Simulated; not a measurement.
Ionisation ladder of krypton, from Kr XXII to Kr XXV. Each ion is in the ground configuration listed by NIST, and IE = E(next ion) - E(this ion). Calculated with a radial shooting solver on a logarithmic mesh with Libxc functionals: scalar-relativistic Kohn-Sham, PBE, spin-polarised, spherical densities, point nucleus; open shells are filled with parallel spins first.

species   configuration  E (hartree)  IE, Delta-SCF (eV)  -e(HOMO) (eV)   HOMO  <r> HOMO (bohr)  IE, NIST (eV)       kind  error (eV)
Kr XXII    [Ne] 3s2 3p3  -2522.85581              945.10         920.59  3p up            0.448            945  semi-emp.        +0.1
Kr XXIII   [Ne] 3s2 3p2  -2488.12406              994.50         969.99  3p up            0.443            999  semi-emp.        -4.5
Kr XXIV    [Ne] 3s2 3p1  -2451.57704              1043.5         1019.3  3p up            0.438           1042  semi-emp.        +1.5
Kr XXV         [Ne] 3s2  -2413.22983              1154.9         1132.5     3s            0.446           1155  semi-emp.        -0.1

Reference values: NIST Atomic Spectra Database (exp. = measured, semi-emp. = semi-empirical, theory = theoretical value adopted there). The ionisation energy per charge of the ion left behind rises most, in proportion, at Kr XXV ([Ne] 3s2), from 43.478 to 46.197 eV. Against the entries that are not theoretical the mean signed error is -0.1 % and the largest -0.5 %. Open shells are spherical and high-spin; term and fine-structure splittings are not resolved.

Cost: 5 timed runs behind this needed 0.09 to 2.7 s of wall time each (median 0.1 s), on one thread (processor not recorded).
